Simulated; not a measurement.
Rf VIII, 97 electrons, occupied as [Rn] 5f11.

Method: Dirac Kohn-Sham, PBE, spin-unpolarised, spherical densities, point nucleus; open shells are shared between the two j in proportion to 2j + 1; computed with a radial shooting solver on a logarithmic mesh with Libxc functionals.

Energy parts (eV):
| part | energy |
|---|---|
| total | -1054898.18 |
| kinetic | 1415899.13 |
| electron-nucleus | -2829265.36 |
| Hartree | 374872.31 |
| exchange-correlation | -16404.26 |

Orbitals (lengths in bohr, moments of r in powers of bohr; <r^-3> diverges for s and p1/2; r(max) is where P^2 peaks):
| orbital | occ. | eigenvalue (eV) | r(max) | <r^-3> | <r> | small-component weight |
|---|---|---|---|---|---|---|
| 1s1/2 | 2 | -157889.6 | 0.006307 | - | 0.01119 | 1.72e-01 |
| 2s1/2 | 2 | -31059.53 | 0.03963 | - | 0.04609 | 4.17e-02 |
| 2p1/2 | 2 | -30035.75 | 0.02710 | - | 0.03659 | 4.18e-02 |
| 2p3/2 | 4 | -22825.57 | 0.03777 | 55690 | 0.04864 | 3.32e-02 |
| 3s1/2 | 2 | -8211.896 | 0.1130 | - | 0.1211 | 1.45e-02 |
| 3p1/2 | 2 | -7753.076 | 0.1038 | - | 0.1129 | 1.45e-02 |
| 3p3/2 | 4 | -6038.792 | 0.1247 | 14600 | 0.1344 | 1.19e-02 |
| 3d3/2 | 4 | -5361.855 | 0.09488 | 2630 | 0.1151 | 1.18e-02 |
| 3d5/2 | 6 | -5044.529 | 0.1002 | 1863 | 0.1211 | 1.12e-02 |
| 4s1/2 | 2 | -2314.431 | 0.2504 | - | 0.2606 | 5.51e-03 |
| 4p1/2 | 2 | -2101.856 | 0.2456 | - | 0.2574 | 5.40e-03 |
| 4p3/2 | 4 | -1628.148 | 0.2845 | 4122 | 0.2977 | 4.42e-03 |
| 4d3/2 | 4 | -1306.665 | 0.2708 | 715.6 | 0.2903 | 4.20e-03 |
| 4d5/2 | 6 | -1224.980 | 0.2813 | 490.7 | 0.3015 | 3.98e-03 |
| 4f5/2 | 6 | -801.6351 | 0.2329 | 129.7 | 0.2825 | 3.64e-03 |
| 4f7/2 | 8 | -778.4130 | 0.2373 | 119.1 | 0.2878 | 3.55e-03 |
| 5s1/2 | 2 | -627.7397 | 0.5052 | - | 0.5241 | 1.98e-03 |
| 5p1/2 | 2 | -538.2918 | 0.5141 | - | 0.5378 | 1.87e-03 |
| 5p3/2 | 4 | -410.5660 | 0.5896 | 1106 | 0.6196 | 1.49e-03 |
| 5d3/2 | 4 | -282.6976 | 0.6178 | 168.8 | 0.6671 | 1.26e-03 |
| 5d5/2 | 6 | -263.8495 | 0.6404 | 113.5 | 0.6932 | 1.18e-03 |
| 6s1/2 | 2 | -171.8957 | 1.026 | - | 1.094 | 5.52e-04 |
| 6p1/2 | 2 | -142.0980 | 1.092 | - | 1.179 | 4.74e-04 |
| 5f5/2 | 4.71429 | -118.1025 | 0.7212 | 19.85 | 0.8574 | 7.74e-04 |
| 6p3/2 | 4 | -116.4906 | 1.270 | 216.5 | 1.371 | 3.56e-04 |
| 5f7/2 | 6.28571 | -114.6824 | 0.7350 | 17.91 | 0.8761 | 7.44e-04 |
| 6d3/2 | 0 | -80.1929 | 1.502 | 25.42 | 1.658 | 2.43e-04 |
| 6d5/2 | 0 | -77.3648 | 1.559 | 17.18 | 1.718 | 2.28e-04 |
| 7s1/2 | 0 | -71.1357 | 2.123 | - | 2.198 | 1.64e-04 |

The highest occupied level is 5f7/2 at -114.68 eV. For comparison, the ionisation energy in NIST's Atomic Spectra Database is 119 eV (theoretical). In exact Kohn-Sham theory the highest level is minus the ionisation energy, but local and semilocal functionals leave it too shallow, through self-interaction and a potential that decays too fast; potentials with the right tail come closer. Summed over all electrons, <r^2> = 35.46 bohr^2, which gives a Langevin (diamagnetic) susceptibility term of -28.1 x 10^-6 cm^3/mol. The density falls to 0.001 e/bohr^3 at r = 2.76 bohr.

Beside tabulated values, note that spin-unpolarised runs miss the spin-polarisation part of the exchange energy of open shells.

Run time: the run behind this needed 0.19 s on one thread (processor not recorded).
